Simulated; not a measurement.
A set of 12 reactions (ligand exchange), with CCSD(T)/CBS values in kJ/mol:

```json
{"reaction": "`BCB(C)Cl` + `[SiH3]N[SiH3]` → `CB(Cl)N([SiH3])[SiH3]` + `BC`", "ΔE": "-91.6"}
{"reaction": "`C[O][SnH2][CH]=N` + CH₃NH₂ → `C[NH][SnH2][O]C` + `C=N`", "ΔE": "-21.2"}
{"reaction": "`F[SiH](Cl)[GeH3]` + `O[SiH](O)F` → `O[SiH](F)[O][GeH3]` + `F[SiH2]Cl`", "ΔE": "-29.1"}
{"reaction": "`C[SiH]([SiH3])I` + `C=N` → `C=N[SiH](C)[SiH3]` + HI", "ΔE": "64.8"}
{"reaction": "`P[SiH2][AlH][Cl]` + `CCO` → `CCO[SiH2]P` + `[AlH2][Cl]`", "ΔE": "-78.4"}
{"reaction": "`CC[Si]O[SiH3]` + `S[SiH2]S` → `[SiH3]S[SiH2]S` + `CC[Si]O`", "ΔE": "29.2"}
{"reaction": "`N#[C][AlH][Cl]` + `BN` → `B[NH][AlH][Cl]` + `C#N`", "ΔE": "-10.7"}
{"reaction": "`CO[CH2][AlH][SiH3]` + HBr → `[SiH3][AlH][Br]` + `COC`", "ΔE": "-195.6"}
{"reaction": "`BO[SiH2][GeH2][F]` + `OC[SiH2]Br` → `BOC[SiH2]Br` + `O[SiH2][GeH2][F]`", "ΔE": "-13.4"}
{"reaction": "`C[O][Ge]([F])([F])[F]` + HI → `[F][Ge]([F])([F])[I]` + CH₃OH", "ΔE": "-32.6"}
{"reaction": "`[Cl][Ti]([Cl])([Cl])[Br]` + `C[SeH]` → `C[Se][Ti]([Cl])([Cl])[Cl]` + HBr", "ΔE": "35.1"}
{"reaction": "`P[SiH2][AlH][Cl]` + `CNC` → `CN(C)P` + `[SiH3][AlH][Cl]`", "ΔE": "40.6"}
```

Program: an electronic-structure code. Geometries: PBE0-D4/def2-TZVP. ΔE: electronic, gas phase. CCSD(T)/CBS is the MP2 limit (def2-TZVPP, def2-QZVPP) plus CCSD(T) − MP2 in def2-TZVPP, frozen cores. This one scheme is used for every species. Functionals use def2-TZVPP. B3LYP here is the variant with VWN-RPA as its local correlation; programs differ in this. Elements past krypton have def2 core potentials. For Br, Ge, I, Se, Sn, Ti outer-core shells are correlated without core-valence functions, which leaves a few kJ/mol of doubt a bond. Scalar relativity is left out up to krypton. Each species was taken in one conformer, which may not be the lowest. Close contacts that the SMILES don't draw, and that count in the energies: H···Al 1.99 Å in `B[NH][AlH][Cl]`.

(1) Give the mean, mean absolute and largest difference (level minus CCSD(T)/CBS, kJ/mol) for: PBE-D4, r2SCAN-D4, PBE0-D4, B3LYP-D4, ωB97M-V, B2PLYP, r2SCAN, B3LYP, HF/def2-TZVPP, MP2/def2-TZVPP, SCS-MP2/def2-TZVPP, SCS-MP2/def2-QZVPP, HF/CBS(def2), MP2/CBS(def2). (An estimate is asked.)

The largest T1 diagnostic in the set is 0.025, for `C[Se][Ti]([Cl])([Cl])[Cl]` (customary mark 0.02).

CCSD(T)/CBS is a level of theory with its own doubt, and the functionals carry their triple-zeta basis error, so these figures describe this set and don't rank the functionals.

Answers

(1) The calculation gave: 
| level | mean | mean absolute | largest |
| --- | --- | --- | --- |
| PBE-D4 | 4.1 | 9.9 | 24.8 |
| r2SCAN-D4 | 1.4 | 4.7 | 8.2 |
| PBE0-D4 | 3.1 | 6.7 | 18.0 |
| B3LYP-D4 | 0.7 | 3.9 | -11.0 |
| ωB97M-V | -0.3 | 3.4 | 7.2 |
| B2PLYP | 0.4 | 4.4 | 8.8 |
| r2SCAN | 1.8 | 4.8 | 8.9 |
| B3LYP | 2.9 | 5.8 | 13.0 |
| HF/def2-TZVPP | 0.7 | 17.2 | -28.3 |
| MP2/def2-TZVPP | -2.3 | 3.4 | -8.8 |
| SCS-MP2/def2-TZVPP | -2.0 | 5.9 | -16.0 |
| SCS-MP2/def2-QZVPP | -2.3 | 4.9 | -14.0 |
| HF/CBS(def2) | 0.4 | 18.1 | -30.7 |
| MP2/CBS(def2) | -2.8 | 3.9 | -8.2 |

Wall-clock times of runs on species here (2 to 15 atoms): PBE-D4/def2-TZVPP single point (44 runs), 0.35 to 17 s each on 2 to 4 threads, plus one NVIDIA H100 GPU for 3 of the runs; r2SCAN-D4/def2-TZVPP single point (44 runs), 0.6 to 21 s each on 2 to 4 threads, plus one NVIDIA H100 GPU for 3 of the runs; B97M-V/def2-TZVPP single point (34 runs), 0.85 to 41 s each on 2 to 4 threads, plus one NVIDIA H100 GPU for 2 of the runs; wB97M-V/def2-TZVPP single point (44 runs), 0.95 to 37 s each on 2 to 4 threads, plus one NVIDIA H100 GPU for 3 of the runs; PBE0-D4/def2-TZVP relaxation (44 runs), 1.3 s to 3.8 min each on 2 to 4 threads, plus one NVIDIA H100 GPU for 4 of the runs; PBE0-D4/def2-TZVP vibrational analysis (33 runs), 2.9 s to 5.3 min each on 2 to 4 threads, plus one NVIDIA H100 GPU for 2 of the runs. They ran on various AMD EPYC, Arm Neoverse and Intel Xeon processors (where recorded). Some hosts and some GPUs were shared, so the times are rough. The program was a development build.
